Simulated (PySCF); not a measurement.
Intended: C$_{2}$H$_{5}$FGeO$_{2}$, singlet, at a GFN2-xTB geometry, CASSCF(4,3)/STO-3G in PySCF.

Input for PySCF:
```python
from pyscf import gto, scf, mcscf
import numpy

mol = gto.M(
    atom='''
C    -2.452678    0.258314   -0.966162
C    -1.663558   -0.457294   -0.187417
Ge    0.232427   -0.044091    0.063675
O     0.682928    1.395574   -0.758143
O     1.425548   -1.251256   -0.315978
F     0.537100    0.220841    1.796712
H    -2.080655    1.110570   -1.510194
H    -3.498595    0.019493   -1.086277
H    -2.039368   -1.307983    0.363090
H     1.620118    1.585947   -0.787125
H     1.556536   -1.945358    0.326949
''',
    basis='sto-3g',
    charge=0,
    spin=0,
    verbose=3,
)

mf = scf.RHF(mol)
mf.kernel()
mc = mcscf.CASSCF(mf, 3, 4)
mc.fix_spin_(ss=0.0)
mc.max_cycle_macro = 1
mc.kernel()
occ = numpy.linalg.eigvalsh(mc.fcisolver.make_rdm1(mc.ci, mc.ncas, mc.nelecas))[::-1]
ss = mc.fcisolver.spin_square(mc.ci, mc.ncas, mc.nelecas)[0]
print('natural occupations', occ.round(4), ' <S^2>', round(ss, 4))
```

What the program printed (banner, timings and long lists left out):

```
converged SCF energy = -2375.19311926548
CASSCF energy = -2375.22631448179
CASCI E = -2375.22631448179  E(CI) = -3.10916595149547  S^2 = 0.0000000
natural occupations [2.     1.9087 0.0913]  <S^2> 0.0
```

What went wrong, and how is it mended?

max_cycle_macro is too small. The CASSCF stops unconverged after one macro-iteration, at -2375.22631 Eh. The printed lines give no warning of this; check `mc.converged`. Mend: leave the default.
```diff
 mc.fix_spin_(ss=0.0)
-mc.max_cycle_macro = 1
 mc.kernel()
```
The mended run converges to -2375.23572 Eh.
